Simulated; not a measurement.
Rh3+, configuration [Ar] 3d10 4s1.75 4p6 4d6 4f0.25 (fractional occupations, a model configuration).

Calculated with a radial shooting solver on a logarithmic mesh with Libxc functionals: Dirac Kohn-Sham, BLYP, spin-unpolarised, spherical densities, finite nucleus; open shells fill j = l - 1/2 first; Fermi nuclear charge, rms radius 4.4945 fm.

Energy parts (hartree):
part                        energy
total                  -4782.35094
kinetic                 4985.99633
electron-nucleus      -11517.37507
Hartree                 1887.11214
exchange-correlation    -138.08433

Orbitals (lengths in bohr, moments of r in powers of bohr):
orbital  occ.  eigenvalue (hartree)   <1/r>     <r^2>      <r>
1s1/2       2             -847.7992   47.05  0.001438  0.03263
2s1/2       2             -124.1469   10.79   0.02368   0.1416
2p1/2       2             -115.0692   10.77   0.01777   0.1203
2p3/2       4             -109.7516   10.18   0.01911   0.1252
3s1/2       2             -23.37924   3.743    0.1747   0.3905
3p1/2       2             -19.82635   3.647    0.1708   0.3830
3p3/2       4             -18.91122   3.503    0.1803   0.3938
3d3/2       4             -12.61693   3.331    0.1622   0.3682
3d5/2       6             -12.43636   3.294    0.1651   0.3717
4s1/2    1.75              -4.44178   1.424     1.064   0.9695
4p1/2       2              -3.34740   1.309     1.236    1.040
4p3/2       4              -3.19745   1.266     1.304    1.069
4d3/2       4              -1.53346  0.9843     2.138    1.347
4d5/2       2              -1.51487  0.9740     2.178    1.360
4f5/2    0.25              -0.40001  0.3030     18.70    4.011
4f7/2       0              -0.39993  0.3028     18.71    4.013
5s1/2       0              -1.14005  0.5326     6.662    2.440
5p1/2       0              -0.89079  0.4618     8.751    2.794
5p3/2       0              -0.87045  0.4511     9.127    2.854

The highest occupied level is 4f5/2 at -10.885 eV. The configuration is held as typed, so some empty levels lie below it. The electron density at the nucleus is 1.21e+05 e/bohr^3.

Cost: the calculation behind this took 0.12 s (wall time) on one thread (processor not recorded).
